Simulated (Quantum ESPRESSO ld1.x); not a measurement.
ld1.x (Quantum ESPRESSO 7.5) input

```
 &input
    zed=87.0,
    iswitch=1,
    rel=2,
    dft='PZ',
    config='[Xe] 4f14 5d4 5d5.5 6s2 6p5',
    rel_dist='energy',
    verbosity='high',
    lsmall=.true.,
    prefix='ld1',
    max_out_wfc=37,
    file_charge='ld1.rho',
 /
```

Command: `OMP_NUM_THREADS=1 ld1.x < ld1.in > ld1.out`

It prints (banner and zero overlaps left out):

```
     Program LD1 v.7.5 starts

     --------------------------- All-electron run ----------------------------

     dirac relativistic calculation

     atomic number is 87.00
     dft =PZ   lsd =0 sic =0 latt =0  beta=0.20 tr2=1.0E-14
     Exchange-correlation= PZ
                           (   1   1   0   0   0   0   0)
     mesh =2135 r(mesh) = 100.09221 a.u. xmin = -8.00 dx = 0.00800
     1 Ry =  13.60569312 eV, c = 137.03599908

     n l j   nl                  e(Ry)          e(Ha)          e(eV)
     Spin orbit split results
     1 0 0.5 1S 1( 2.00)   -7435.161837642   -3717.580918821-101160.5302828
     2 0 0.5 2S 1( 2.00)   -1360.430590368    -680.215295184 -18509.6011277
     2 1 0.5 2P 1( 2.00)   -1309.561196042    -654.780598021 -17817.4877591
     2 1 1.5 2P 1( 4.00)   -1095.886107803    -547.943053902 -14910.2900805
     3 0 0.5 3S 1( 2.00)    -336.895901987    -168.447950993  -4583.7022568
     3 1 0.5 3P 1( 2.00)    -313.822809397    -156.911404698  -4269.7768396
     3 1 1.5 3P 1( 4.00)    -265.343302029    -132.671651015  -3610.1795397
     4 0 0.5 4S 1( 2.00)     -82.845246833     -41.422623416  -1127.1670051
     4 1 0.5 4P 1( 2.00)     -72.649872760     -36.324936380   -988.4518742
     4 1 1.5 4P 1( 4.00)     -60.364483661     -30.182241831   -821.3006402
     3 2 1.5 3D 1( 4.00)    -228.027329967    -114.013664983  -3102.4698752
     3 2 2.5 3D 1( 6.00)    -217.921557202    -108.960778601  -2964.9738322
     5 0 0.5 5S 1( 2.00)     -18.077912300      -9.038956150   -245.9625271
     5 1 0.5 5P 1( 2.00)     -14.318913644      -7.159456822   -194.8187449
     5 1 1.5 5P 1( 4.00)     -11.650969382      -5.825484691   -158.5195140
     4 2 1.5 4D 1( 4.00)     -43.904169691     -21.952084846   -597.3466596
     4 2 2.5 4D 1( 6.00)     -41.618779470     -20.809389735   -566.2523416
     4 3 2.5 4F 1( 6.00)     -20.074726571     -10.037363286   -273.1305693
     4 3 3.5 4F 1( 8.00)     -19.513993102      -9.756996551   -265.5014017
     5 2 1.5 5D 1( 4.00)      -6.218703501      -3.109351751    -84.6097715
     5 2 2.5 5D 1( 5.50)      -5.844180514      -2.922090257    -79.5141266
     6 0 0.5 6S 1( 2.00)      -3.697299205      -1.848649602    -50.3043184
     6 1 0.5 6P 1( 2.00)      -2.694572052      -1.347286026    -36.6615204
     6 1 1.5 6P 1( 3.00)      -2.287820217      -1.143910108    -31.1273798
     Averaged results
     1 0     1S 1( 2.00)   -7435.161837642   -3717.580918821-101160.5302828
     2 0     2S 1( 2.00)   -1360.430590368    -680.215295184 -18509.6011277
     2 1     2P 1( 6.00)   -1167.111137216    -583.555568608 -15879.3559734
     3 0     3S 1( 2.00)    -336.895901987    -168.447950993  -4583.7022568
     3 1     3P 1( 6.00)    -281.503137819    -140.751568909  -3830.0453063
     4 0     4S 1( 2.00)     -82.845246833     -41.422623416  -1127.1670051
     4 1     4P 1( 6.00)     -64.459613361     -32.229806680   -877.0177182
     3 2     3D 1(10.00)    -221.963866308    -110.981933154  -3019.9722494
     5 0     5S 1( 2.00)     -18.077912300      -9.038956150   -245.9625271
     5 1     5P 1( 6.00)     -12.540284136      -6.270142068   -170.6192576
     4 2     4D 1(10.00)     -42.532935558     -21.266467779   -578.6900688
     4 3     4F 1(14.00)     -19.754307446      -9.877153723   -268.7710450
     5 2     5D 1( 9.50)      -5.993989709      -2.996994855    -81.5523846
     6 0     6S 1( 2.00)      -3.697299205      -1.848649602    -50.3043184
     6 1     6P 1( 5.00)      -2.423404162      -1.211702081    -32.9720933

     final scf error:  2.4E-15 reached in  26 iterations

     Etot =  -48627.710986 Ry,  -24313.855493 Ha, -661613.712955 eV

     Ekin =   58009.208393 Ry,   29004.604196 Ha,  789255.487700 eV
     Encl = -124082.216311 Ry,  -62041.108156 Ha,-1688224.557151 eV
     Eh   =   18284.153686 Ry,    9142.076843 Ha,  248768.584066 eV
     Exc  =    -838.856754 Ry,    -419.428377 Ha,  -11413.227570 eV
```

Run on one thread of a shared host, so times are rough (Intel(R) Xeon(R) Processor @ 2.60GHz): 0.79 s of CPU time, 0.81 s wall, 26 iterations on 2135 mesh points.
